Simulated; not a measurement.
`CC(C)(C(=O)c1ccccc1)S(C)(=O)=O`. Charge 0, multiplicity 3. Geometry PBE0-D4/def2-SVP, that of the neutral singlet.

```xyz
29

C     0.683   -2.023    1.655
C     0.181   -0.681    1.132
C    -1.302   -0.506    1.442
C     0.577   -0.525   -0.353
O     1.620   -1.018   -0.727
C    -0.328    0.130   -1.340
C    -0.990    1.343   -1.108
C    -1.774    1.906   -2.111
C    -1.921    1.260   -3.338
C    -1.253    0.059   -3.578
C    -0.446   -0.494   -2.590
S     1.025    0.659    2.082
C     2.775    0.382    1.900
O     0.711    1.929    1.419
O     0.680    0.470    3.491
H     1.716   -2.217    1.341
H     0.607   -2.047    2.751
H     0.054   -2.829    1.246
H    -1.485   -0.741    2.499
H    -1.661    0.512    1.252
H    -1.889   -1.196    0.817
H    -0.834    1.871   -0.166
H    -2.271    2.863   -1.934
H    -2.549    1.700   -4.116
H    -1.356   -0.444   -4.542
H     0.103   -1.420   -2.770
H     3.232    1.267    2.364
H     3.060   -0.526    2.443
H     3.033    0.317    0.837
```

At PBE0-D4/def2-SVP a singlet of charge 0 lies 3.29 eV below the triplet at the same geometry.

(1) Estimate the α-spin orbital energies around the gap (eV) with PBE-D4/def2-SVP, PBE0-D4/def2-SVP.

Answers

(1) 
| orbital | PBE-D4/def2-SVP | PBE0-D4/def2-SVP |
| --- | --- | --- |
| HOMO−5 | -7.24 | -8.95 |
| HOMO−4 | -6.93 | -8.52 |
| HOMO−3 | -6.74 | -8.22 |
| HOMO−2 | -6.64 | -7.75 |
| HOMO−1 | -6.46 | -7.50 |
| HOMO | -3.01 | -4.34 |
| LUMO | -1.26 | -0.30 |
| LUMO+1 | -0.97 | -0.15 |
| LUMO+2 | 0.57 | 1.52 |
| LUMO+3 | 0.74 | 1.63 |
| LUMO+4 | 1.13 | 2.07 |
| LUMO+5 | 1.19 | 2.15 |
| β HOMO | -6.31 | -7.34 |
| β LUMO | -5.98 | -5.09 |

Wall times with 29 atoms in the input: PBE-D4/def2-SVP single point, 25 s; PBE0-D4/def2-SVP single point, 46 s. They ran on 4 threads of AMD EPYC 7R43. Launch command: `dft run in.yaml --threads 4 --pin off --events-out ev --progress --plain --max-ram 6963MiB`. Each time covers all that its run computed. The hosts were shared with other jobs. The program was a development build.
